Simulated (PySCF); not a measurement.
H3F2GaO2 (SMILES O.[OH][Ga]([F])[F]), singlet, at a GFN2-xTB geometry (such geometries of metal compounds can be far from the true shape), atoms displaced at random by about 0.08 Å a coordinate; HF/6-31G, gradient by finite differences (PySCF).

Here is a job for PySCF.
```python
from pyscf import gto, scf

mol = gto.M(
    atom='''
Ga    0.088614   -0.145624   -0.111805
F     0.938317    1.664701    0.023851
F     0.890369   -1.480209    0.711040
O    -0.801864   -0.116918   -1.540502
H    -0.705079   -0.808776   -2.203833
O    -1.301667    0.341846    1.217621
H    -2.170545    0.836491    0.667463
H    -1.171949    0.918476    1.930975
''',
    basis='6-31g',
    charge=0,
    spin=0,
    verbose=4,
)

mf = scf.RHF(mol)
mf.conv_tol = 1e-11
mf.kernel()
scan, done = mf.as_scanner(), []
scan.scf_summary = {}
def energy(d):
    c = mol.atom_coords()
    c[0, 1] += d
    e = scan(mol.set_geom_(c, unit='Bohr', inplace=False))
    done.append(scan.converged)
    return e
h = 1e-3
fd = (energy(h) - energy(-h)) / (2 * h)
print('dE/dx =', fd)
```

It wrote (shortened):

```
PySCF version 2.14.0

[INPUT] verbose = 4
[INPUT] num. atoms = 8
[INPUT] num. electrons = 68
[INPUT] charge = 0
[INPUT] spin (= nelec alpha-beta = 2S) = 0
[INPUT] symmetry False subgroup None
[INPUT] Mole.unit = angstrom
[INPUT] Symbol           X                Y                Z      unit          X                Y                Z       unit  Magmom
[...]
nuclear repulsion = 423.561264223632
number of shells = 37
number of NR pGTOs = 190
number of NR cGTOs = 69
basis = 6-31g
ecp = {}

******** <class 'pyscf.scf.hf.RHF'> ********
method = RHF
initial guess = minao
damping factor = 0
level_shift factor = 0
DIIS = <class 'pyscf.scf.diis.CDIIS'>
diis_start_cycle = 1
diis_space = 8
diis_damp = 0
SCF conv_tol = 1e-11
SCF conv_tol_grad = None
SCF max_cycles = 50
direct_scf = True
direct_scf_tol = 1e-13
Set gradient conv threshold to 3.16228e-06
Initial guess from minao.
init E= -2272.51743552169
[...]
cycle= 1 E= -2273.13261214714  delta_E= -0.615  |g|= 0.881  |ddm|= 2.61
[...]
cycle= 2 E= -2273.23709516656  delta_E= -0.104  |g|= 0.563  |ddm|= 0.972
[...]
cycle= 3 E= -2273.28680010562  delta_E= -0.0497  |g|= 0.0465  |ddm|= 0.334
[...]
cycle= 4 E= -2273.28771639132  delta_E= -0.000916  |g|= 0.0195  |ddm|= 0.0683
[...]
cycle= 5 E= -2273.28781102049  delta_E= -9.46e-05  |g|= 0.00603  |ddm|= 0.0165
[...]
cycle= 6 E= -2273.28783408011  delta_E= -2.31e-05  |g|= 0.00113  |ddm|= 0.0127
[...]
cycle= 7 E= -2273.28783490676  delta_E= -8.27e-07  |g|= 0.000453  |ddm|= 0.00254
[...]
cycle= 8 E= -2273.28783496631  delta_E= -5.96e-08  |g|= 0.000123  |ddm|= 0.000523
[...]
cycle= 9 E= -2273.2878349752  delta_E= -8.89e-09  |g|= 2.42e-05  |ddm|= 0.000253
[...]
cycle= 10 E= -2273.28783497562  delta_E= -4.23e-10  |g|= 8.72e-06  |ddm|= 5.26e-05
[...]
cycle= 11 E= -2273.28783497563  delta_E= -1.27e-11  |g|= 3.41e-06  |ddm|= 9.66e-06
[...]
cycle= 12 E= -2273.28783497564  delta_E= -8.19e-12  |g|= 1.22e-06  |ddm|= 5.04e-06
[...]
Extra cycle  E= -2273.28783497565  delta_E= -7.73e-12  |g|= 6.6e-07  |ddm|= 1.6e-06
converged SCF energy = -2273.28783497565
Create scanner for <class 'pyscf.scf.hf.RHF'>

WARN: Mole.unit (angstrom) is changed to Bohr

New geometry
   1 Ga     0.088614000000  -0.145094822789  -0.111805000000 AA    0.167456190802  -0.274189477164  -0.211280829357 Bohr
   2 F      0.938317000000   1.664701000000   0.023851000000 AA    1.773162148024   3.145828969290   0.045071857797 Bohr
   3 F      0.890369000000  -1.480209000000   0.711040000000 AA    1.682553559803  -2.797189617116   1.343670863611 Bohr
   4 O     -0.801864000000  -0.116918000000  -1.540502000000 AA   -1.515303349148  -0.220942999032  -2.911126874345 Bohr
   5 H     -0.705079000000  -0.808776000000  -2.203833000000 AA   -1.332406206182  -1.528365136121  -4.164640794279 Bohr
   6 O     -1.301667000000   0.341846000000   1.217621000000 AA   -2.459794135384   0.645995316778   2.300970213519 Bohr
   7 H     -2.170545000000   0.836491000000   0.667463000000 AA   -4.101735591044   1.580738895664   1.261322268281 Bohr
   8 H     -1.171949000000   0.918476000000   1.930975000000 AA   -2.214662641958   1.735668091986   3.649013903382 Bohr

******** <class 'pyscf.scf.hf.RHF_Scanner'> ********
method = RHF_Scanner
initial guess = minao
damping factor = 0
level_shift factor = 0
DIIS = <class 'pyscf.scf.diis.CDIIS'>
diis_start_cycle = 1
diis_space = 8
diis_damp = 0
SCF conv_tol = 1e-11
SCF conv_tol_grad = None
SCF max_cycles = 50
direct_scf = True
direct_scf_tol = 1e-13
Set gradient conv threshold to 3.16228e-06
init E= -2273.2879573633
[...]
cycle= 1 E= -2273.28790955332  delta_E= 4.78e-05  |g|= 0.000151  |ddm|= 0.000668
[...]
cycle= 2 E= -2273.28790955927  delta_E= -5.96e-09  |g|= 9.25e-05  |ddm|= 0.000192
[...]
cycle= 3 E= -2273.28790956085  delta_E= -1.57e-09  |g|= 2.14e-05  |ddm|= 6.52e-05
[...]
cycle= 4 E= -2273.28790956117  delta_E= -3.17e-10  |g|= 4.65e-06  |ddm|= 4.88e-05
[...]
cycle= 5 E= -2273.28790956118  delta_E= -1.55e-11  |g|= 1.92e-06  |ddm|= 1.08e-05
[...]
cycle= 6 E= -2273.2879095612  delta_E= -1.46e-11  |g|= 5.8e-07  |ddm|= 2.95e-06
[...]
cycle= 7 E= -2273.28790956118  delta_E= 1.77e-11  |g|= 9.28e-08  |ddm|= 1.44e-06
[...]
cycle= 8 E= -2273.28790956119  delta_E= -1.09e-11  |g|= 4.69e-08  |ddm|= 1.61e-07
[...]
cycle= 9 E= -2273.28790956119  delta_E= 4.55e-13  |g|= 1.07e-08  |ddm|= 5.54e-08
[...]
Extra cycle  E= -2273.28790956117  delta_E= 2e-11  |g|= 5.44e-09  |ddm|= 1.77e-08
converged SCF energy = -2273.28790956117

WARN: Mole.unit (angstrom) is changed to Bohr

New geometry
   1 Ga     0.088614000000  -0.146153177211  -0.111805000000 AA    0.167456190802  -0.276189477164  -0.211280829357 Bohr
   2 F      0.938317000000   1.664701000000   0.023851000000 AA    1.773162148024   3.145828969290   0.045071857797 Bohr
   3 F      0.890369000000  -1.480209000000   0.711040000000 AA    1.682553559803  -2.797189617116   1.343670863611 Bohr
   4 O     -0.801864000000  -0.116918000000  -1.540502000000 AA   -1.515303349148  -0.220942999032  -2.911126874345 Bohr
   5 H     -0.705079000000  -0.808776000000  -2.203833000000 AA   -1.332406206182  -1.528365136121  -4.164640794279 Bohr
   6 O     -1.301667000000   0.341846000000   1.217621000000 AA   -2.459794135384   0.645995316778   2.300970213519 Bohr
   7 H     -2.170545000000   0.836491000000   0.667463000000 AA   -4.101735591044   1.580738895664   1.261322268281 Bohr
   8 H     -1.171949000000   0.918476000000   1.930975000000 AA   -2.214662641958   1.735668091986   3.649013903382 Bohr

******** <class 'pyscf.scf.hf.RHF_Scanner'> ********
method = RHF_Scanner
initial guess = minao
damping factor = 0
level_shift factor = 0
DIIS = <class 'pyscf.scf.diis.CDIIS'>
diis_start_cycle = 1
diis_space = 8
diis_damp = 0
SCF conv_tol = 1e-11
SCF conv_tol_grad = None
SCF max_cycles = 50
direct_scf = True
direct_scf_tol = 1e-13
Set gradient conv threshold to 3.16228e-06
init E= -2273.28766544251
[...]
cycle= 1 E= -2273.28776010841  delta_E= -9.47e-05  |g|= 0.000301  |ddm|= 0.00134
[...]
cycle= 2 E= -2273.28776013233  delta_E= -2.39e-08  |g|= 0.000185  |ddm|= 0.000384
[...]
cycle= 3 E= -2273.2877601386  delta_E= -6.28e-09  |g|= 4.29e-05  |ddm|= 0.000131
[...]
cycle= 4 E= -2273.28776013987  delta_E= -1.26e-09  |g|= 9.31e-06  |ddm|= 9.76e-05
[...]
cycle= 5 E= -2273.28776013997  delta_E= -1.04e-10  |g|= 3.85e-06  |ddm|= 2.15e-05
[...]
cycle= 6 E= -2273.28776013997  delta_E= -3.64e-12  |g|= 1.16e-06  |ddm|= 5.92e-06
[...]
Extra cycle  E= -2273.28776013998  delta_E= -9.09e-13  |g|= 5.89e-07  |ddm|= 1.73e-06
converged SCF energy = -2273.28776013998
dE/dx = -0.07471059689123649
```
